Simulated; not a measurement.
The numbers below are computed, except where a source is named.
The astatine ion At25+, 60 electrons, occupied as [Kr] 4d10 4f14. Code: a radial shooting solver on a logarithmic mesh with Libxc functionals. Model: scalar-relativistic Kohn-Sham, BLYP, spin-polarised, spherical densities, finite nucleus; Fermi nuclear charge, rms radius 5.5391 fm.

Radial electron density D(r) = 4 pi r^2 rho(r):

r (bohr)   D(r) (e/bohr)
0.0008561          11.82
0.0009653          14.01
0.001097           16.75
0.001237           19.75
0.001395           23.21
0.001585           27.46
0.001787           32.02
0.002015           37.17
0.00229            43.33
0.002582           49.74
0.002935           57.21
0.003309           64.75
0.003731           72.68
0.00424            81.39
0.004781           89.54
0.00539            97.39
0.006127           105.0
0.006908           111.2
0.007788           115.8
0.008852           118.9
0.009981           119.9
0.01125            118.9
0.01279            116.0
0.01442            112.3
0.01626            108.7
0.01848            106.0
0.02083            106.1
0.02349            109.6
0.0267             117.5
0.0301             128.4
0.03421            141.7
0.03858            153.1
0.04349            160.6
0.04943            161.8
0.05574            156.2
0.06284            145.8
0.07142            134.1
0.08053            127.5
0.0908             128.2
0.1032             136.7
0.1164             147.0
0.1312             152.5
0.1491             147.0
0.1681             131.1
0.1895             110.7
0.2154             93.62
0.2429             88.35
0.2739             92.80
0.3113             100.6
0.3509             102.1
0.3989             92.39
0.4497             74.25
0.5071             52.57
0.5763             31.53
0.6498             17.01
0.7326             7.984
0.8327             3.028
0.9388             1.034
1.059             0.2962
1.203            0.06286
1.356            0.01157

D(r) has 4 maxima, at r = 0.00990, 0.0475, 0.132, 0.337 bohr, and minima at 0.0195, 0.0845, 0.243 bohr, inside which lie 1.86, 10.97, 30.54 electrons.

Timing: the run behind this took 0.22 s on one thread (processor not recorded).
